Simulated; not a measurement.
# Worked example: the barrier

An elementary step of C₂H₇AlO₂, singlet (C₂H₇AlO₂ ([CH3][O][Al]([CH3])[OH]) → C₂H₅AlO ([CH3][Al]1[CH2][O]1) + H₂O (still joined by a long Al–O bond); bonds formed: Al1–C4, O2–H5; bonds broken: C4–H5; bonds weakened to dative contacts: Al1–O2). “Start” is the structure reached by relaxing down from the saddle towards the reactants; PBE0-D4/def2-TZVP structures. The saddle:

```tsv
atom	x (Å)	y (Å)	z (Å)
Al1	-0.2015	-0.1728	-0.1099
O2	1.6409	-0.1515	-0.5884
O3	-0.9574	1.0695	-1.0192
C4	-0.0600	1.8026	-0.1054
H5	1.3400	0.8616	-0.2487
C6	-0.8028	-1.7858	0.7648
H7	1.9012	-0.1459	-1.5162
H8	0.5317	2.5447	-0.6562
H9	-0.6151	2.3360	0.6721
H10	-0.1301	-2.0798	1.5737
H11	-0.8412	-2.6167	0.0536
H12	-1.8056	-1.6622	1.1800
```

Program: an electronic-structure code. Basis: def2-TZVPP and def2-QZVPP. Cores are frozen in the correlated methods.

Energies in eV:

| quantity | saddle | start |
| --- | --- | --- |
| Hartree–Fock, triple zeta (X = 3) | -12831.20207 | -12835.05864 |
| Hartree–Fock, quadruple zeta (X = 4) | -12831.70566 | -12835.57266 |
| MP2 correlation, X = 3 | -25.52995 | -24.76690 |
| MP2 correlation, X = 4 | -27.38270 | -26.60979 |
| CCSD(T) correlation, X = 3 | -27.34668 | -26.61386 |

(1) Work out the barrier at the basis limit: extrapolate Hartree–Fock as E(X) = E∞ + A exp(−7.88 √X) and the MP2 correlation as E(X) = E∞ + B X^−2.97 (the exponents that Neese and Valeev fitted for def2-TZVPP and QZVPP), then add CCSD(T) − MP2 in triple zeta.

No T1 diagnostic of these runs exceeds 0.014.

## Answers

(1) Each step is linear, so take the differences first (saddle − start): Hartree–Fock 3.85657 (X = 3) and 3.86700 (X = 4); MP2 correlation -0.76305 and -0.77291; CCSD(T) correlation -0.73282.
Two points give E∞ = E(4) + w [E(4) − E(3)], with w = 1/(exp(7.88 (2 − √3)) − 1) = 0.1377 for Hartree–Fock and w = 1/((4/3)^2.97 − 1) = 0.7407 for the correlation.
Hartree–Fock: 3.86700 + 0.1377 × 0.01043 = 3.8684 eV.
MP2 correlation: -0.77291 + 0.7407 × (-0.00986) = -0.7802 eV.
CCSD(T) − MP2: -0.73282 − (-0.76305) = 0.0302 eV.
Sum: 3.8684 + (-0.7802) + 0.0302 = 3.1184 eV, or 71.91 kcal/mol. Plain CCSD(T) in triple zeta gives 3.1238 eV, so the larger basis shifts the result by -0.0054 eV.

Labels in which every atom is bracketed show which atoms are joined, not bond orders.

For scale, one of the runs: CCSD(T)/def2-TZVPP, 264 basis functions, launched by `dft run in.yaml --threads 8 --pin off --events-out ev --progress --plain --max-ram 19148MiB`. Time: 24 s of wall clock on 8 CPU threads of an Intel Xeon 6975P-C; the host was shared. Peak host memory: 7.1 GiB.
